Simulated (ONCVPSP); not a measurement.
Np (Z = 93): ONCV pseudisation with LDA (Perdew-Zunger), scalar-relativistic reference atom.

neptunium (Np), optimised norm-conserving Vanderbilt (ONCV), made with ONCVPSP 4.0.1 (LDA (Perdew-Zunger), scalar-relativistic). Core [Xe] 4f14 5d10 6s2, reference 5f4 6p6 6d1 7s2. Waves: 7s: rc 2.60 bohr, ncon 3, nbas 8, qcut 2 1/bohr, 2 projectors, debl 3.5 Ha; 6p: rc 2.45 bohr, ncon 4, nbas 7, qcut 4.6 1/bohr, 2 projectors, debl 3 Ha; 6d: rc 3.00 bohr, ncon 3, nbas 6, qcut 3.3 1/bohr, 2 projectors, debl 3.2 Ha; 5f: rc 1.80 bohr, ncon 4, nbas 8, qcut 11.2 1/bohr, 2 projectors, debl 0.5 Ha. Local part: polynomial inside 1.55 bohr (lpopt 2, dvloc0 0 Ha). Core correction: polynomial model core, fcfact 0.3.

All-electron outer shells of the reference configuration (LDA (Perdew-Zunger), scalar-relativistic, ld1.x):

```
shell  level (eV)  outermost node (bohr)  outermost maximum (bohr)
   6s      -50.18                   0.76                      1.31
   6p      -24.13                   0.87                      1.58
   7s       -4.48                   1.71                      3.38
   5f       -4.41                   0.43                      1.02
   6d       -2.42                   1.05                      2.38
```

Problem. Does the generator finish with these settings?

Solution. Yes, a potential is produced and its reference levels are reproduced.

Problem. Estimate the cutoffs (Ha) at which the residual kinetic energy of the hardest occupied pseudo-wave falls to 1 and 0.1 mHa per electron.

Solution. 42 Ha and 48 Ha.

Problem. Does the potential have ghost states?

Solution. Ghosts flagged at negative energy: s at -1.96 eV; no localised positive-energy state flagged. A true bound ghost makes a file unfit for plane-wave use.

Problem. Which valence shell sets the plane-wave cutoff?

Solution. 5f: 42 Ha for 1 mHa per electron, against 12 Ha for 7s.

4 of 4 tests not solved or not reliable.

The ONCVPSP run behind this took 4.9 s of wall time on one thread (processor not recorded).
